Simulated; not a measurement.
Reaction (ligand exchange at the Si–C bond): `C[SiH2]C[SiH2]F` + `BN[SiH3]` → `BN([SiH3])[SiH2]C` + `C[SiH2]F`

Calculated with an electronic-structure code (gas phase, PBE0-D4/def2-TZVP geometries, no zero-point term in ΔE). CCSD(T)/CBS adds triple-zeta CCSD(T) − MP2 to the extrapolated MP2 energy (def2 sets, frozen cores). DFT in def2-TZVPP. B3LYP here is the variant with VWN-RPA as its local correlation; programs differ in this. One conformer a species, not always the lowest.

```csv
level,ΔE (kJ/mol)
B3LYP-D4,-42.2
ωB97M-V,-40.5
B2PLYP,-41.9
PBE,-32.7
PBE0,-35.1
B3LYP,-39.0
SCS-MP2/def2-TZVPP,-45.6
CCSD/def2-TZVPP,-42.9
```

What does CCSD(T)/CBS give? (Best estimate.)

The calculation gave: -43.1 kJ/mol. The listed levels differ from it by 0.9, 2.6, 1.2, 10.4, 8.0, 4.1, -2.5, 0.2 kJ/mol.

Largest T1 diagnostic among the species: 0.012.

The D4 term adds −3.2 kJ/mol with B3LYP and −1.7 kJ/mol with PBE0; it sums over pairs of atoms, weighted by their polarisabilities, and B3LYP, whose exchange is more repulsive, gets the larger term.

CCSD(T)/CBS has its own doubt, a few kJ/mol and more with outer-core shells, so smaller differences from it don't rank the levels.

Wall-clock times of runs on species here: PBE0-D4/def2-TZVP vibrational analysis (3 runs), 32 to 90 s each. They ran on 2 to 4 threads of AMD EPYC 7R13 or Arm Neoverse V2, plus one NVIDIA H100 GPU for one of the runs. Shared hosts and GPUs; development build.
